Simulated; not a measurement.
A set of 12 reactions (substitution), with CCSD(T)/CBS values in kJ/mol:

| reaction | ΔE |
| --- | --- |
| `C[CH]1[CH2][GeH2]1` + `[GeH3][SeH]` → `C[Se][GeH3]` + `[CH2]1[CH2][GeH2]1` | 8.9 |
| `C[SiH](F)B[SiH3]` + `CB(N)O` → `COB(C)N` + `F[SiH2]B[SiH3]` | 104.6 |
| `[SiH3]C1=C[SiH2]1` + H–F → `FC1=C[SiH2]1` + SiH₄ | 107.1 |
| `C[SiH](Cl)S[SiH2]Cl` + `C1[SiH2][AsH]1` → `C[As]1C[SiH2]1` + `Cl[SiH2]S[SiH2]Cl` | 44.3 |
| `CN[Si](Cl)(Cl)Cl` + `O[SiH](O)N[SiH2]F` → `CN([SiH2]F)[SiH](O)O` + `N[Si](Cl)(Cl)Cl` | 9.8 |
| `COC(C)=O` + `O[SiH2]O[SiH](O)O` → `CO[SiH](O)O[SiH2]O` + `CC(=O)O` | 12.7 |
| `FCC(F)CF` + `[SiH3]CS` → `FCSC[SiH3]` + `FCCF` | 10.8 |
| `CC1OCCCO1` + `[SiH3][GeH2][SH]` → `C[S][GeH2][SiH3]` + `C1COCOC1` | 17.7 |
| `[BH2][Al]([CH3])[CH3]` + `O[SiH](Br)O[SiH3]` → `CO[SiH](Br)O[SiH3]` + `[BH2][AlH][CH3]` | 97.8 |
| `CCS` + `[NH2][Al]([Cl])[Cl]` → `C[NH][Al]([Cl])[Cl]` + CH₃SH | 47.4 |
| `NC1[SiH2][SiH2]1` + CH₃SH → `CSC1[SiH2][SiH2]1` + NH₃ | -67.1 |
| `B[CH](C)[GeH3]` + HBr → `B[CH]([GeH3])Br` + CH₄ | 4.1 |

Program: an electronic-structure code. Geometries: PBE0-D4/def2-TZVP. ΔE: electronic, gas phase. CCSD(T)/CBS adds triple-zeta CCSD(T) − MP2 to the extrapolated MP2 energy (def2 sets, frozen cores). This one scheme is used for every species. Functionals use def2-TZVPP. For As, Br, Ge, Se outer-core shells are correlated without core-valence functions, which leaves a few kJ/mol of doubt a bond. Scalar relativity is left out up to krypton. One conformer a species, not always the lowest.

Question: Give the mean, mean absolute and largest difference (level minus CCSD(T)/CBS, kJ/mol) for: PBE-D4, r2SCAN-D4, PBE0-D4, ωB97M-V, B2PLYP, PBE, r2SCAN, PBE0, HF/def2-TZVPP, MP2/def2-TZVPP, SCS-MP2/def2-TZVPP, CCSD/def2-TZVPP, CCSD(T)/def2-TZVPP, HF/CBS(def2). (An estimate is asked.)

Answer: the program gave:
| level | mean | mean absolute | largest |
| --- | --- | --- | --- |
| PBE-D4 | -3.9 | 4.8 | -22.8 |
| r2SCAN-D4 | -1.7 | 3.1 | -20.4 |
| PBE0-D4 | -1.6 | 3.4 | -15.2 |
| ωB97M-V | -1.0 | 3.3 | -17.1 |
| B2PLYP | -2.3 | 4.0 | -16.6 |
| PBE | -3.5 | 5.5 | -28.6 |
| r2SCAN | -1.7 | 3.3 | -22.0 |
| PBE0 | -1.3 | 4.0 | -20.4 |
| HF/def2-TZVPP | -2.6 | 9.6 | -24.0 |
| MP2/def2-TZVPP | 0.2 | 2.0 | -5.4 |
| SCS-MP2/def2-TZVPP | -1.8 | 2.6 | -5.0 |
| CCSD/def2-TZVPP | -0.1 | 3.8 | 9.8 |
| CCSD(T)/def2-TZVPP | -0.6 | 2.8 | -7.5 |
| HF/CBS(def2) | -2.7 | 9.4 | -23.7 |

The largest T1 diagnostic in the set is 0.015, for `CC(=O)O` (customary mark 0.02).

CCSD(T)/CBS is a level of theory with its own doubt, and the functionals carry their triple-zeta basis error, so these figures describe this set and don't rank the functionals.

Wall times of runs on species here (2 to 17 atoms): PBE-D4/def2-TZVPP single point (47 runs), 0.2 to 16 s each on 2 to 8 threads, plus one NVIDIA H100 GPU for 8 of the runs; r2SCAN-D4/def2-TZVPP single point (47 runs), 0.5 to 18 s each on 2 to 8 threads, plus one NVIDIA H100 GPU for 8 of the runs; PBE0-D4/def2-TZVP relaxation (47 runs), 0.76 s to 4.5 min each on 2 to 8 threads, plus one NVIDIA H100 GPU for 10 of the runs; PBE0-D4/def2-TZVP vibrational analysis (31 runs), 1.2 s to 4.7 min each on 2 to 8 threads. They ran on various AMD EPYC, Arm Neoverse and Intel Xeon processors (where recorded). Some hosts and some GPUs were shared with other jobs. The program was a development build.
